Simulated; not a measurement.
The gradient vanishes at this geometry of CH8OSi2 (drawn as CO[SiH2][SiH3]) (point group Cs).

```xyz
12

C     -1.1710     0.4160     1.9531
O     -0.5814     0.5480     0.6677
Si     0.3141    -0.6305    -0.0664
Si     0.9928     0.2094    -2.1516
H     -1.8860    -0.4131     1.9789
H     -1.7009     1.3418     2.1789
H     -0.4107     0.2498     2.7236
H     -0.4913    -1.8750    -0.2257
H      1.4906    -0.9925     0.7748
H      1.8208     1.4294    -1.9863
H      1.8043    -0.8208    -2.8496
H     -0.1812     0.5374    -2.9973
```
Charge 0, spin multiplicity 1.

**Question.** Is this stationary point a minimum or a saddle point for B3LYP (VWN5)/def2-TZVP, restricted as run? Give the evidence from the Hessian.

**Answer.** Minimum. Vibrational wavenumbers (cm⁻¹): 72, 94, 111, 113, 239, 373 (the lowest ones).
